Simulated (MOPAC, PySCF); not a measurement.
C₂H₅NSi, SMILES `C=NC=[SiH2]` (C–N–C–Si torsion 180°), neutral singlet in the gas phase. 

Cartesian coordinates (Å):
```xyz
9

C     -1.9500     0.1026     0.1537
N     -0.7861     0.0558     0.6710
C      0.3237    -0.0263    -0.1505
Si     1.9147    -0.0904     0.5128
H     -2.8180     0.1665     0.8023
H     -2.1202     0.0813    -0.9291
H      0.1744    -0.0497    -1.2352
H      2.1736    -0.0617     1.9595
H      3.0878    -0.1780    -0.3721
```
Charge 0, multiplicity 1.

All levels are single points at this geometry (B3LYP-D3(BJ)/def2-TZVP); Pople sets use spherical d functions. Orbital energies aren't observables, and empty levels follow the basis.

```csv
level,HOMO (eV),LUMO (eV),gap (eV),dipole (D),"vertical IE, Delta-SCF (eV)"
M06-2X/def2-TZVP in PySCF,-7.08,-1.05,6.03,1.26,8.10
PBE-D3(BJ)/def2-TZVP in PySCF,-5.40,-2.67,2.73,1.12,8.22
B3LYP/6-311+G** in PySCF,-6.05,-2.06,3.98,1.29,–
B3LYP/6-31G* in PySCF,-5.83,-1.71,4.12,1.13,8.02
M06-2X/6-31G* in PySCF,-6.97,-0.81,6.17,1.18,–
PBE/6-31G* in PySCF,-5.23,-2.39,2.84,1.08,8.12
HF/3-21G in PySCF,-7.78,1.68,9.46,1.44,–
HF/6-31G* in PySCF,-7.64,1.79,9.42,1.25,–
HF/STO-3G in PySCF,-5.22,5.82,11.04,2.36,–
AM1 in MOPAC,-8.58,-1.00,7.58,1.35,–
PM3 in MOPAC,-8.17,-1.07,7.11,1.45,–
PM6 in MOPAC,-7.79,-0.89,6.90,3.94,–
PM7 in MOPAC,-8.80,-1.51,7.29,1.94,–
```
